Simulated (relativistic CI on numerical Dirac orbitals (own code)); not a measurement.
## Rg2+: q coefficients and field-shift factors

Calculated at this level of theory: Dirac-Coulomb-Breit CI, KLI orbitals optimised for each configuration, valence Slater integrals scaled by 0.85, P86 correlation energy added to each configuration, derivatives by finite differences, QED left out (own radial code, finite nucleus).

Configurations in the expansion (outside the closed core [Rn] 5f14): 6d⁷7s², 6d⁸7s, 6d⁹, 6d⁷7s7p, 6d⁸7p, 6d⁷7p², 6d⁶7s²7p, 6d⁸7d. Levels of other configurations are missing.

With x = (α/α₀)² − 1 an excitation energy changes as ω = ω₀ + qx; K = 2q/ω₀ is the relative enhancement. Terms are leading LS components, so labels can repeat. The field-shift factor is F = δν/δ⟨r²⟩ for the transition from the lowest level.

Lowest level 6d⁸7s ⁴F9/2.

```
       Level  ω₀ (cm⁻¹)  q (cm⁻¹)  F (GHz/fm²)
 6d⁸7s ²D5/2     1928.2     19390         -101
6d⁷7s² ²P3/2     2060.5    -64720          463
6d⁷7s² ⁴F9/2     2838.6   -108700          785
 6d⁸7s ⁴F7/2     8481.5     27150         -134
 6d⁸7s ⁴P5/2    14901.5     -1651         56.8
 6d⁸7s ²D3/2    16362.9    -20740          220
 6d⁸7s ⁴P1/2    21167.9     -9942          143
6d⁷7s² ⁴F7/2    21307.9   -101700          856
   6d⁹ ²D5/2    21499.9     40050         -219
 6d⁸7s ⁴F5/2    23130.6     36100        -92.7
 6d⁸7s ²F7/2    24745.7     12290           45
 6d⁸7s ⁴P1/2    25224.5    -36300          393
6d⁷7s² ⁴F3/2    26381.3    -52140          511
```

Correlation outside the listed configurations is missing or only estimated: errors of thousands of cm⁻¹ between configurations and terms are usual at this charge. Rates and lifetimes follow the computed energies and can be off by large factors. The fine structure of a lone outer electron comes out too small, for d and f at times inverted, and misplaced configurations move strength between like terms.

(1) Which transition from the lowest level has the largest |K|?

## Answers

(1) 6d⁷7s² ⁴F9/2 at 2838.6 cm⁻¹, K = -76.6.
